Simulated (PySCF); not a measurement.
**C₆ coefficients of unlike pairs at PBE0**

Calculated with PySCF 2.14 from the dipole response of each species, C₆(A,B) = (3/π) ∫ α_A(iu) α_B(iu) du, in atomic units, from isotropic polarisabilities. For ions this is the dispersion term alone; charge-induced terms of lower order in 1/R come first.

```
species                configuration                                                                 basis      relativity  α (bohr³)  C₆ (like pair)
   Rn²⁺  [Xe] 4f14 5d10 6s2 6p4 (3P)  def2-QZVPPD with the def2 core potential (60 electrons) (8s7p5d4f1g)  core potential      15.32           131.2
     Ne                    [Ne] (1S)                                               dyall-acv3z (15s9p4d2f)            none      2.412           5.775
   La³⁺                    [Xe] (1S)  def2-QZVPPD with the def2 core potential (46 electrons) (7s5p4d3f2g)  core potential      7.636           46.30
    Sr⁺                [Kr] 5s1 (2S)                                                dyall-av2z (22s16p11d)            none      111.3            1016
```

Problem. Estimate C₆ for Sr⁺ with La³⁺.

Solution. The integral gives 145.2. The combination rule 2 C_A C_B / (C_A α_B/α_A + C_B α_A/α_B) gives 126.3 and the geometric mean 216.8.

No spin-orbit coupling is included, so Rn²⁺, close to jj coupling, stand for model states.

The other pairs:

```csv
pair,C₆
"Sr⁺, Ne",47.37
"Sr⁺, Rn²⁺",269.5
"La³⁺, Ne",16.12
"La³⁺, Rn²⁺",77.16
"Ne, Rn²⁺",26.62
```

One of the runs behind this, made with PySCF, took 4.8 s of wall time on one thread of Arm Neoverse N1. The host was shared with other jobs, which can slow a run. Work shared with other runs, such as the integrals, isn't counted.
